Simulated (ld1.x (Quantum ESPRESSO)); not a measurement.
## Pseudopotential generation for Lu (Z = 71): RRKJ, LDA (PZ), scalar-relativistic.

* Element: lutetium (Lu)
* Generator: ld1.x (Quantum ESPRESSO) 7.5
* Type: norm-conserving RRKJ (Kleinman–Bylander form)
* Functional: LDA (PZ)
* Relativity: scalar-relativistic
* Frozen core: [Kr] 4d10
* Valence charge: 25
* Reference configuration: 4f14 5s2 5p6 5d1.5 6s1.5 6p0
* Partial waves: 5p (bound): rc 1.50 bohr; 5d (bound): rc 1.85 bohr; 4f (bound): rc 1.05 bohr; 5s (bound): rc 1.28 bohr
* Local potential: the s channel
* Core correction: none

Occupied shells without a wave of their own: 6s. They enter only through the test configuration that unscreens the potential.

Q: Does the generator finish with these settings?

A: Yes, a potential is produced.

Q: Estimate the cutoffs (Ry, on a coarse ladder) from which the occupation-weighted sum of valence levels, in a spherical-Bessel basis at the reference potential, stays within 10 and 1 mRy of its value at 400 Ry.

A: 300 Ry and over 300 Ry.

Q: Does the potential have ghost states?

A: No extra level below or beside the all-electron valence levels (p, d, f, s tested).

Q: Which valence shell sets the plane-wave cutoff?

A: 4f: its level needs 300 Ry to come within 1 mRy, against 140 Ry for 5s.

No test is counted, since the test run did not reproduce the reference configuration.

Run time: the calculation behind this took 20 s of wall time on one thread (processor not recorded).
